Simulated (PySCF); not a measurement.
Compound: C₆H₁₁NO₂.
Z-matrix (Å and degrees, PBE0-D3(BJ)/def2-SVP geometry), rows numbered from 1:
```
O 
N   1  1.2103
O   2  1.2086  1  125.60
C   2  1.5022  1  117.01  3  -179.92
C   4  1.5230  2  109.55  1   -61.26
C   5  1.5253  4  110.37  2   177.90
C   6  1.5250  5  111.53  4   -55.30
C   7  1.5250  6  111.27  5    55.05
C   4  1.5231  2  109.41  1    61.72
H   4  1.0990  2  104.16  1  -179.82
H   5  1.1021  4  107.99  2    57.20
H   5  1.1016  4  109.83  2   -59.53
H   6  1.1011  5  109.50  4  -178.11
H   6  1.1048  5  109.38  4    65.82
H   7  1.1014  6  110.32  5   177.85
H   7  1.1046  6  109.18  5   -65.50
H   8  1.1011  7  110.67  6  -177.28
H   8  1.1048  7  109.40  6    65.94
H   9  1.1023  4  107.97  2   -57.38
H   9  1.1016  4  109.78  2    59.33
```

Jobs on this species (20 atoms, 70 electrons) with PySCF (density fitting). Hardware of each: one thread, Arm Neoverse V1 (aarch64) (shared host). Times come from a shared host and carry two figures at best. Peak memory is the resident size of the whole Python process, interpreter and libraries included.

| level and settings | work | basis functions | SCF cycles | wall time | peak memory |
| --- | --- | --- | --- | --- | --- |
| PBE0/pcSseg-1, IEF-PCM chloroform | shieldings, ring-centre shieldings | 208 | ? | ? | ? |
| WP04/pcSseg-1, IEF-PCM chloroform | shieldings, ring-centre shieldings | 208 | ? | ? | ? |
| wB97X-D/pcSseg-1, IEF-PCM chloroform | shieldings, ring-centre shieldings | 208 | 14 | 44 s | 1.2 GiB |
| PBE0/pcSseg-1, IEF-PCM benzene | shieldings, ring-centre shieldings, charges and field gradients | 208 | 16 | 37 s | 1.2 GiB |

Question: Fill in the missing figures.

Answer: 
- PBE0/pcSseg-1, IEF-PCM chloroform; shieldings, ring-centre shieldings: 33 s, 1.2 GiB, 14 SCF cycles
- WP04/pcSseg-1, IEF-PCM chloroform; shieldings, ring-centre shieldings: 34 s, 1.4 GiB, 16 SCF cycles

Question: What do all jobs in the table cost together?

Answer: About 2.5 min; the longest takes about 30 % of that, and about 1.3 times as long as the shortest.
